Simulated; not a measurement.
A geometry optimisation was started from the structure below. ZrCl4 (intended: SMILES [Cl][Zr]([Cl])([Cl])[Cl]), positions of Zr1 and Cl3 exchanged.

```xyz
5

Zr     0.6296     0.4718     2.1084
Cl     1.8096    -0.5797    -1.2089
Cl    -0.0010    -0.0009    -0.0011
Cl    -0.9673     1.8133    -0.9192
Cl    -1.4709    -1.7045     0.0209
```
Charge 0, spin multiplicity 1.

Question: Where does a relaxation with PBE0/def2-TZVP with def2 ECPs, restricted take it?

Answer: After 16 energy evaluations the energy has fallen by 370.5 kcal/mol and the intended bonds are there. Against the start: No longer counted as bonds: Cl2–Cl3 (2.25 → 3.78 Å), Cl3–Cl4 (2.25 → 3.78 Å), Cl3–Cl5 (2.25 → 3.78 Å). Newly counted as bonds: Zr1–Cl2 (3.67 → 2.32 Å), Zr1–Cl4 (3.68 → 2.32 Å), Zr1–Cl5 (3.68 → 2.32 Å). The end point (Td): minimum.

Final geometry:
```xyz
5

Zr     0.0000     0.0000     0.0000
Cl     2.2925    -0.2727     0.2030
Cl    -0.6469    -0.4886    -2.1711
Cl    -0.5645     2.1916     0.4996
Cl    -1.0811    -1.4302     1.4686
```

Bonds are judged by distance (1.2 times the sum of covalent radii, 1.32 for bridging hydrogen, 1.5 where pieces are held stiffly; atoms across a flat four-ring of two O, N, S or halogen bridges, and doubly bridged s-block atoms, are not joined).
